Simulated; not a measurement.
```yaml
crystal:
  periodic: [false, false, false]
  atoms:
    - {symbol: C, position_ang: [-0.119254, 1.443668, -0.795224]}
    - {symbol: O, position_ang: [0.237236, 0.257600, -0.896414]}
    - {symbol: B, position_ang: [-0.126208, -0.735223, 0.397460]}
    - {symbol: N, position_ang: [0.410510, -2.071469, 0.075750]}
    - {symbol: S, position_ang: [-0.478584, -0.116870, 1.967768]}
    - {symbol: H, position_ang: [0.744996, 2.038583, -0.182426]}
    - {symbol: H, position_ang: [-0.033852, 1.873318, -1.745991]}
    - {symbol: H, position_ang: [-1.152972, 1.771293, -0.499532]}
    - {symbol: H, position_ang: [0.360400, -2.787754, 0.893275]}
    - {symbol: H, position_ang: [0.562176, -2.438484, -0.848202]}
    - {symbol: H, position_ang: [-0.482563, 1.129280, 1.717628]}
basis:
  gaussian: {orbitals: "6-311G**"}
hamiltonian: {xc: {name: r2SCAN}}
output: {forces: true}
```

```sh
$ dft run in.yaml --threads 4 --pin off --events-out ev --progress --plain --max-ram 10444MiB
```

(1) How does the program answer? (An estimate is asked.)

Results:

(1) The calculation gave: The program refused the input.
```
Error: <dir> can't be read: No such file or directory (os error 2)
```
